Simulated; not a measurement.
All-electron atom: the bismuth ion Bi6+ in [Kr] 4d10 4f14 5s1 5p6 5d10 (not the ground configuration).

All-electron calculation, scalar-relativistic Kohn-Sham, BLYP, spin-polarised, spherical densities, finite nucleus; open shells are filled with parallel spins first (spin-orbit coupling, left out, can overturn this in heavy ions); Fermi nuclear charge, rms radius 5.5211 fm. Program: a radial shooting solver on a logarithmic mesh with Libxc functionals.

Energy parts (eV):
total: -585363.25
kinetic: 663450.31
electron-nucleus: -1456667.68
Hartree: 218545.01
exchange-correlation: -10690.88

Orbitals (lengths in bohr, moments of r in powers of bohr; r(90%) holds 90 % of the orbital's charge):
orbital  occ.  eigenvalue (eV)  r(90%)      <r^2>      <r>
1s up       1        -90707.72  0.0290  0.0003463  0.01579
1s down     1        -90707.47  0.0290  0.0003463  0.01579
2s up       1        -16365.38   0.103   0.005245  0.06649
2s down     1        -16365.22   0.103   0.005245  0.06649
2p up       3        -14017.61  0.0988   0.004485  0.06054
2p down     3        -14017.46  0.0988   0.004485  0.06054
3s up       1        -4011.091   0.252    0.03370   0.1716
3s down     1        -4010.932   0.252    0.03370   0.1716
3p up       3        -3339.965   0.260    0.03501   0.1737
3p down     3        -3339.804   0.260    0.03501   0.1737
3d up       5        -2664.147   0.244    0.02901   0.1575
3d down     5        -2663.986   0.244    0.02901   0.1575
4s up       1        -981.8448   0.540     0.1604   0.3771
4s down     1        -981.5718   0.540     0.1604   0.3770
4p up       3        -761.7848   0.583     0.1840   0.4025
4p down     3        -761.4869   0.582     0.1839   0.4024
4d up       5        -509.7741   0.628     0.2056   0.4222
4d down     5        -509.4145   0.627     0.2054   0.4220
5s up       1        -234.9893    1.17     0.7585   0.8235
5s down     0        -233.7907    1.17     0.7602   0.8243
4f up       7        -232.2106   0.695     0.2304   0.4397
4f down     7        -231.7735   0.694     0.2299   0.4392
5p up       3        -171.9259    1.33     0.9748   0.9314
5p down     3        -170.8853    1.34     0.9793   0.9335
5d up       5        -100.0720    1.69      1.508    1.151
5d down     5         -99.3889    1.70      1.522    1.156

The highest occupied level is 5d down at -99.389 eV. The configuration is held as typed, so some empty levels lie below it. Summed over all electrons, <r^2> = 29.08 bohr^2, which gives a Langevin (diamagnetic) susceptibility term of -23 x 10^-6 cm^3/mol. Spin moment in Bohr magnetons: 1. The electron density at the nucleus is 3.212e+06 e/bohr^3 (large components only). The spin density at the nucleus is 2574 e/bohr^3 (1s 7, 2s 2, 3s 1, 4s 0, 5s 2563). The density falls to 0.001 e/bohr^3 at r = 2.74 bohr.

The calculation behind this took 0.34 s of wall time on one thread (processor not recorded).
